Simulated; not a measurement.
Results of a calculation; reference values are marked as such.
Al, configuration [Ne] 3s2 3p1.

Level of theory: non-relativistic Kohn-Sham, exchange-only LDA, spin-polarised, spherical densities, point nucleus; open shells are filled with parallel spins first (a radial shooting solver on a logarithmic mesh with Libxc functionals).

Energy parts (hartree):
| part | energy |
|---|---|
| total | -240.35605 |
| kinetic | 240.35605 |
| electron-nucleus | -576.59100 |
| Hartree | 112.33382 |
| exchange | -16.45492 |

Orbitals (lengths in bohr, moments of r in powers of bohr; <r^-3> diverges for s and p1/2; r(max) is where P^2 peaks):
orbital,occ.,eigenvalue (hartree),<r^-3>,<r^4>,r(max),<r^2>
1s up,1,-55.07786,-,0.001004,0.07897,0.01970
1s down,1,-55.07610,-,0.001004,0.07897,0.01970
2s up,1,-3.87579,-,0.4335,0.4998,0.4792
2s down,1,-3.87337,-,0.4318,0.4999,0.4786
2p up,3,-2.50546,35.40,0.5076,0.4282,0.4687
2p down,3,-2.50231,35.42,0.5032,0.4283,0.4675
3s up,1,-0.26534,-,107.1,2.087,7.785
3s down,1,-0.22927,-,105.2,2.063,7.667
3p up,1,-0.08619,1.285,474.9,2.694,15.41
3p down,0,-0.04848,1.283,626.2,2.666,16.74

The highest occupied level is 3p up at -2.345 eV. Spin moment in Bohr magnetons: 1. The density falls to 0.001 e/bohr^3 at r = 4.59 bohr. The spin density at the nucleus is -0.1427 e/bohr^3 (1s -0.0267, 2s -0.0063, 3s -0.1097), a Fermi contact field of -7.48 T. Summed over all electrons, <r^2> = 34.67 bohr^2, which gives a Langevin (diamagnetic) susceptibility term of -27.5 x 10^-6 cm^3/mol. The electron density at the nucleus is 1393 e/bohr^3.

Run time: the run behind this needed 0.14 s on one thread (processor not recorded).
